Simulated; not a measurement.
Results of a calculation; reference values are marked as such.
K II, configuration [He] 2s2 2p5 3s2 3p6 3d1 (not the ground configuration).

Level of theory: Dirac Kohn-Sham, BLYP, spin-unpolarised, spherical densities, point nucleus; open shells are shared between the two j in proportion to 2j + 1 (a radial shooting solver on a logarithmic mesh with Libxc functionals).

Energy parts (hartree):
| part | energy |
|---|---|
| total | -591.20123 |
| kinetic | 595.41683 |
| electron-nucleus | -1394.15183 |
| Hartree | 239.67932 |
| exchange-correlation | -32.14555 |

Orbitals (lengths in bohr, moments of r in powers of bohr):
orbital,occ.,eigenvalue (hartree),<r^4>
1s1/2,2,-131.5730,0.0002005
2s1/2,2,-14.31124,0.05196
2p1/2,1.66667,-11.81257,0.04207
2p3/2,3.33333,-11.70007,0.04306
3s1/2,2,-1.73917,4.596
3p1/2,2,-1.11363,7.491
3p3/2,4,-1.10162,7.672
3d3/2,0.4,-0.22650,116.9
3d5/2,0.6,-0.22586,118.1

The highest occupied level is 3d5/2 at -6.146 eV. Summed over all electrons, <r^2> = 23.39 bohr^2, which gives a Langevin (diamagnetic) susceptibility term of -18.5 x 10^-6 cm^3/mol. The density falls to 0.001 e/bohr^3 at r = 3.57 bohr.

The calculation behind this took 0.07 s of wall time on one thread (processor not recorded).
